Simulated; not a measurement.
Breaking the Al1–H2 bond in AlH2I (SMILES [AlH2][I]) (multiplicity 1 held, fragments rigid). Energies count from the point at 1.571 Å.
Geometry at that point (charge 0, multiplicity 1):
```xyz
4

Al    -1.02949    -1.59301     0.26750
H     -0.51933    -2.62382     1.33719
H     -2.32698    -1.78051    -0.59761
I      0.30622     0.47384    -0.07957
```

R- and RO- levels are restricted; in cc, def2 and unpolarised 6-31G sets they are followed outwards from rest. U- levels take the lowest unrestricted solution at each point, which mixes spins at long bonds. Levels need not reach the same state.

Frozen-core correlation. Filled d and f shells under p-block atoms count as core.

Programs: an electronic-structure code. Each number belongs to the level named beside it. In def2 rows elements past Kr take small-core potentials, without spin–orbit coupling.

**Question.** One of these levels gives 2.915 eV for the energy at R = 5.026 Å. Which one is it?
(A) U-HF/def2-SVP
(B) R-CCSD/def2-SVP
(C) U-MP2/def2-SVP

**Answer.** A, U-HF/def2-SVP. The others give 3.474 (U-MP2/def2-SVP), 3.913 (R-CCSD/def2-SVP). At so long a bond restricted CCSD ends too high, which is a failure of the method on a closed-shell reference and not the bond's true energy.

Doubts at one or more of the structures used: a spin-contaminated determinant (U-HF/def2-SVP, U-MP2/def2-SVP); other coupled-cluster roots lie near (R-CCSD/def2-SVP); T1 above 0.05 (R-CCSD/def2-SVP); a restricted determinant that unrestricted orbitals would lower (R-CCSD/def2-SVP).
